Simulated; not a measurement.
All-electron atom: Pa III in [Rn] 5f2 6d1. All-electron calculation, Dirac Kohn-Sham, LDA (Slater exchange, Perdew-Wang correlation), spin-unpolarised, spherical densities, finite nucleus; open shells fill j = l - 1/2 first; Fermi nuclear charge, rms radius 5.6995 fm. Program: a radial shooting solver on a logarithmic mesh with Libxc functionals.

Unscreened Slater integrals over Kohn-Sham orbitals (hartree). Large and small components are both included. Empty in this configuration: 5f7/2.

| integral | value |
|---|---|
| F0(6d3/2,6d3/2) | 0.32827 |
| F2(6d3/2,6d3/2) | 0.17560 |
| F0(6d3/2,5f5/2) | 0.39357 |
| F2(6d3/2,5f5/2) | 0.14573 |
| G1(6d3/2,5f5/2) | 0.10536 |
| G3(6d3/2,5f5/2) | 0.074843 |
| F0(6d3/2,6p3/2) | 0.37725 |
| F2(6d3/2,6p3/2) | 0.18412 |
| G1(6d3/2,6p3/2) | 0.20865 |
| G3(6d3/2,6p3/2) | 0.13053 |
| F0(6d3/2,6p1/2) | 0.38902 |
| G1(6d3/2,6p1/2) | 0.16566 |
| F0(6d3/2,5f7/2) | 0.39138 |
| F2(6d3/2,5f7/2) | 0.14805 |
| G3(6d3/2,5f7/2) | 0.078340 |
| G5(6d3/2,5f7/2) | 0.057642 |
| F0(5f5/2,5f5/2) | 0.59943 |
| F2(5f5/2,5f5/2) | 0.29096 |
| F4(5f5/2,5f5/2) | 0.18701 |
| F0(5f5/2,6p3/2) | 0.51167 |
| F2(5f5/2,6p3/2) | 0.23564 |
| G2(5f5/2,6p3/2) | 0.17118 |
| G4(5f5/2,6p3/2) | 0.12361 |
| F0(5f5/2,6p1/2) | 0.55579 |
| G2(5f5/2,6p1/2) | 0.21366 |
| F0(5f5/2,5f7/2) | 0.59103 |
| F2(5f5/2,5f7/2) | 0.28638 |
| F4(5f5/2,5f7/2) | 0.18389 |
| G2(5f5/2,5f7/2) | 0.28611 |
| G4(5f5/2,5f7/2) | 0.18375 |
| G6(5f5/2,5f7/2) | 0.13373 |
| F0(6p3/2,6p3/2) | 0.46865 |
| F2(6p3/2,6p3/2) | 0.25624 |
| F0(6p3/2,6p1/2) | 0.49639 |
| G2(6p3/2,6p1/2) | 0.25689 |
| F0(6p3/2,5f7/2) | 0.50686 |
| F2(6p3/2,5f7/2) | 0.23593 |
| G2(6p3/2,5f7/2) | 0.17508 |
| G4(6p3/2,5f7/2) | 0.12583 |
| F0(6p1/2,6p1/2) | 0.53220 |
| F0(6p1/2,5f7/2) | 0.54961 |
| G4(6p1/2,5f7/2) | 0.15272 |
| F0(5f7/2,5f7/2) | 0.58294 |
| F2(5f7/2,5f7/2) | 0.28216 |
| F4(5f7/2,5f7/2) | 0.18105 |
| F6(5f7/2,5f7/2) | 0.13172 |

Timing: the run behind this took 0.19 s of wall time on one thread (processor not recorded).
